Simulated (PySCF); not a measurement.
**A series of derivatives of C1CN[SiH2]C1**

Parent skeleton `[CH2:1]1[CH2:2][NH:3][SiH2:4][CH2:5]1`; one hydrogen on atom 1 is replaced by X. Hydrogens on one atom are averaged.

- structure optimised with GFN2-xTB
- σ from GIAO-PBE0/pcSseg-1
- program: PySCF 2.14.0 with density-fitted response routines
- isolated molecule, relativity neglected, single conformer

Scale: $^{13}$C (σref 186.93), $^{29}$Si (σref 349.16), $^{1}$H (σref 31.72) against TMS; NH3 for $^{15}$N (σref 267.73) (reference shieldings calculated alike).

Parent (X = H): C1 29.2, C2 50.8, N3 23.1, Si4 -28.8, C5 10.6, H(C1) 1.86, H(C2) 3.24, H(Si4) 4.89, H(C5) 0.99 ppm. Effects are Δδ = δ(X) − δ(H), positive for deshielding.

Problem. Give Δδ (ppm) for X = CHO, CH=NMe, cBu, isopropenyl, CH2SiH3, C(S)CH3, CH2OCH3, nPr, CH2F.

Solution. 
```
          X                     SMILES     C1    C2    N3   Si4     C5  H(C1)  H(C2)  H(Si4)  H(C5)
        CHO       O=C[C@@H]1CN[SiH2]C1  +24.8  -2.4  -4.2  +2.9   +1.2  +0.82  +0.16   +0.15  +0.01
     CH=NMe    C/N=C/[C@@H]1CN[SiH2]C1  +18.1  +3.0  -3.6  +0.5   +3.2  +1.04  +0.13   +0.08  +0.11
        cBu  C1CC([C@@H]2CN[SiH2]C2)C1  +22.1  +3.5  -0.6  +3.9   +4.4  -0.16  -0.26   +0.07  -0.26
isopropenyl     C=C(C)[C@H]1CN[SiH2]C1  +15.3  +5.9  -0.6  +1.3   +5.8  +0.54  +0.27   +0.03  +0.05
    CH2SiH3   [SiH3]C[C@@H]1CN[SiH2]C1  +11.4  +9.6  +0.6  +4.0   +7.9  +0.06  -0.12   +0.10  -0.20
    C(S)CH3    CC(=S)[C@@H]1CN[SiH2]C1  +30.7  +7.4  -1.5  +3.4  +15.5  +1.64  +0.42   +0.16  +0.27
    CH2OCH3       COC[C@@H]1CN[SiH2]C1  +13.8  +0.9  -1.9  +4.0   +1.7  +0.16  -0.03   +0.06  +0.11
        nPr        CCC[C@H]1CN[SiH2]C1  +13.5  +5.2  -0.1  +0.8   +8.9  -0.03  -0.15   +0.05  -0.10
       CH2F         FC[C@H]1CN[SiH2]C1  +12.3  -0.9  -7.0  -0.3   -0.3  +0.61  +0.20   -0.02  -0.19
```

Problem. Which position responds most, and to which substituents?

Solution. C1: from +11.4 ppm with CH2SiH3 to +30.7 ppm with C(S)CH3.

Experimental scales use liquid or dissolved standards, which lie at an offset from isolated NH3 (liquid NH3: subtract about 20 ppm).

Timing: 10 timed runs behind this (PBE0/pcSseg-1 NMR shielding; inputs of 14 to 24 atoms) took 20 to 80 s of wall time each (median 58 s), on one thread of various Arm Neoverse and Intel Xeon processors (where recorded). Some hosts were shared with other jobs.
